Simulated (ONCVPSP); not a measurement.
# Building the ONCV potential for calcium (PBE, scalar-relativistic).

- Element: calcium (Ca)
- Generator: ONCVPSP 4.0.1
- Type: optimised norm-conserving Vanderbilt (ONCV)
- Functional: PBE
- Relativity: scalar-relativistic
- Frozen core: [Ne]
- Valence charge: 10
- Reference configuration: 3s2 3p6 4s2
- Partial waves: 3s+4s: rc 2.10 bohr, ncon 3, nbas 7, qcut 5.5 1/bohr, 2 projectors; 3p: rc 1.65 bohr, ncon 4, nbas 7, qcut 6.5 1/bohr, 2 projectors, debl 3.3 Ha; d scattering state at 0.41 Ha: rc 2.10 bohr, ncon 4, nbas 9, qcut 5.2 1/bohr, 2 projectors, debl 1.9 Ha; f scattering state at 0.14 Ha: rc 1.65 bohr, ncon 5, nbas 8, qcut 7.4 1/bohr, 2 projectors, debl 2.2 Ha
- Local potential: polynomial inside 1.30 bohr (lpopt 5, dvloc0 0 Ha)
- Core correction: none

In the d channel the program set the typed energies aside and used -0.072, 1.828 Ha.

Calculated quality:

```
Cutoffs needed           : 14 Ha and 17 Ha (the cutoffs (Ha) at which the residual kinetic energy of the hardest occupied pseudo-wave falls to 1 and 0.1 mHa per electron) The cutoffs count occupied waves only; projector 2 of the d channel, the hardest unoccupied one, needs 72 Ha at the loose tolerance.
Ghost test               : no bound ghost flagged; no localised positive-energy state flagged
Largest excitation error : -2.2 meV (all-electron minus pseudo) for 3s2 3p6 4s0, out of 4 test configurations
```

Generation and tests took about 3.3 s on one core of a shared server CPU.
